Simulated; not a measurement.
Consider the substitution at a C–C bond: `OC[CH2][InH2]` + `[GeH3][TeH]` → `OC[Te][GeH3]` + `[CH3][InH2]`.

Gas-phase electronic energies from the program, PBE0-D4/def2-TZVP geometries. CCSD(T)/CBS is the MP2 limit (def2-TZVPP, def2-QZVPP) plus CCSD(T) − MP2 in def2-TZVPP, frozen cores. Functionals use def2-TZVPP. B3LYP here is the variant with VWN-RPA as its local correlation; programs differ in this. Elements past krypton have def2 core potentials. For Ge, In, Te outer-core shells are correlated without core-valence functions, which leaves a few kJ/mol of doubt a bond. Scalar relativity is left out up to krypton. One conformer a species, not always the lowest. Close contacts that the SMILES don't draw, and that count in the energies: In···O 2.48 Å in `OC[CH2][InH2]`.

Question: Is it downhill or uphill in electronic energy at CCSD(T)/CBS, and by how much? (An estimate is asked.)

Answer: Computed: Uphill: ΔE = +22.5 kJ/mol.

Question: What do these levels give: ωB97X-V, PBE, B3LYP, HF/def2-QZVPP, SCS-MP2/def2-QZVPP, CCSD/CBS(def2)? (Estimate.)

Answer: The calculation gave: ωB97X-V 25.1, PBE 9.5, B3LYP 12.6, HF/def2-QZVPP 24.8, SCS-MP2/def2-QZVPP 19.8, CCSD/CBS(def2) 24.5 kJ/mol.

Largest T1 diagnostic among the species: 0.013.

From PBE to PBE0 (25 % exact exchange), in def2-TZVPP and without D4, ΔE moves by +6.9 kJ/mol.

Wall-clock times of runs on species here (6 to 11 atoms): PBE0-D4/def2-TZVPP single point (4 runs), 1.7 to 3 s each; MP2/def2-QZVPP single point (4 runs), 11 to 20 s each; PBE0-D4/def2-TZVP relaxation (4 runs), 14 to 74 s each; PBE0-D4/def2-TZVP vibrational analysis (3 runs), 58 s to 2.3 min each. They ran on 2 to 4 threads of AMD EPYC 9R45 or Arm Neoverse V2 (where recorded). Some hosts were shared, and the program was a development build.
